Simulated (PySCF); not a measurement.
An unknown gives this computed stick spectrum. Level of theory: PySCF 2.14.0, density-fitted response routines, TDDFT PBE0/def2-SVPD, vertical, gas phase, core orbitals frozen in the response. Geometries: PBE0-D3(BJ)/def2-SVP, one conformer each. Relativistic effects are left out although some hold elements past zinc. The highest level found (7.00 eV, f 0.0053 so far) is left out, since the window may have cut off a degenerate partner.

```
state  λ (nm)       f
   S1   263.4  0.0002
   S2   262.2  0.0080
   S3   262.2  0.0079
   S4   255.9   0.079
   S5   242.2  0.0009
   S6   242.0  0.0010
   S7   210.6   0.018
   S8   210.4   0.019
   S9   193.5  0.0000
  S10   191.6   0.024
  S11   191.5   0.024
  S12   190.4  0.0018
  S13   186.2  0.0078
  S14   186.0  0.0072
```

Orbital energies (eV): HOMO-3 -8.75, HOMO-2 -8.41, HOMO-1 -6.11, HOMO -6.10, LUMO -0.41, LUMO+1 -0.41, LUMO+2 -0.25.

Task: Which structure fits?
A. `CC#[N+][BH2-]c1ccccn1`
B. `CC#[N]->[Ga]([CH2]C)([CH2]C)[CH2]C`
C. `CC#[N+][BH2-]N1C=CC=C1`

Result: B. Its S1, at 4.71 eV, is the highest among the candidates; the nearest of the others has S1 at 4.43 eV. S1 is HOMO-1/HOMO→LUMO/LUMO+1 (≥83%). Löwdin shares by element: HOMO (one of a set within 0.03 eV) carbon 53% or more, gallium 18% (atoms not listed hold the other 29%); LUMO (one of a set within 0.03 eV) carbon 47% or more, nitrogen 36%, hydrogen 8% or more. At the same level the other candidates give, for their lowest levels:
- `CC#[N+][BH2-]n1cccc1`: 346 nm (f 0.000); 334 nm (f 0.005); 282 nm (f 0.041); 281 nm (f 0.002); 277 nm (f 0.000); T1 3.50 eV; HOMO -5.39, LUMO -0.92 eV
- `CC#[N+][BH2-]c1ccccn1`: 280 nm (f 0.003); 267 nm (f 0.020); 263 nm (f 0.002 summed over 2 states); 253 nm (f 0.001); 251 nm (f 0.020); T1 3.81 eV; HOMO -6.28, LUMO -0.80 eV

Orbitals of the list HOMO-3 to LUMO+2 that lie within 0.01 eV of each other are written together with a slash and their weights summed (≥ marks a lower bound); for degenerate orbitals outside that list single weights are arbitrary.
Triplets come from the Tamm–Dancoff approximation.

Timing: 3 timed runs behind this (TDDFT PBE0/def2-SVPD; inputs of 18 to 28 atoms) took 85 s to 12 min of wall time each, on 1 to 2 threads of Intel Xeon 6975P-C or Intel Xeon at 2.5 GHz. The hosts were shared, so the times are rough.
